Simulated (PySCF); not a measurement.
Mg(OH)(NH2) (H3MgNO), SMILES [NH2][Mg][OH]. Heavy atoms are numbered as in [Mg:1]([OH:2])[NH2:4]. Hydrogens are named by the atom that carries them.

Geometry: TPSSh-D3(BJ)/def2-TZVP. One conformer was computed; it need not be the lowest.

Level of theory: PySCF with ωB97X/def2-TZVPD.

Mulliken values depend strongly on the basis, most of all with diffuse functions as here. ESP charges are fitted to the potential on shells at 1.4 to 2.0 van der Waals radii. Atomic charges (e), one atom of each kind:

| atom | meta-Löwdin | ESP fit | IAO | Mulliken |
|---|---|---|---|---|
| Mg1 | 1.56 | 1.40 | 1.67 | 0.79 |
| O2 (OH) | -1.17 | -1.11 | -1.23 | -0.70 |
| H on O2 | 0.33 | 0.42 | 0.36 | 0.20 |
| N4 (NH2) | -1.11 | -1.66 | -1.28 | -0.50 |
| H on N4 | 0.19 | 0.47 | 0.24 | 0.11 |
